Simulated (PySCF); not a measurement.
# Removing the step error of a finite difference

System: acetaldehyde (C₂H₄O), singlet, at a GFN2-xTB geometry, atoms displaced at random by about 0.03 Å a coordinate. Level: B3LYP/cc-pVDZ, gradient (PySCF). Sums are taken with unrounded values, so a last digit can differ.

Central differences of the energy along y of atom 5 gave a gradient component of 0.004461 Eh/bohr at step 0.05 and 0.007973 Eh/bohr at step 0.2 (atomic units).

Question: Extrapolate to zero step.

Answer: The leading error of a symmetric difference goes as h², so A(h) = A0 + c h². Then c = (0.007973 - (0.004461))/(0.2² - 0.05²) = 0.0936 (atomic units) and A0 = 0.004461 - c × 0.05² = 0.004227 Eh/bohr. The analytic value from the same program and level (with grid response) is 0.004227 Eh/bohr: the smaller step missed it by 0.000234, the extrapolation by 0.000000.
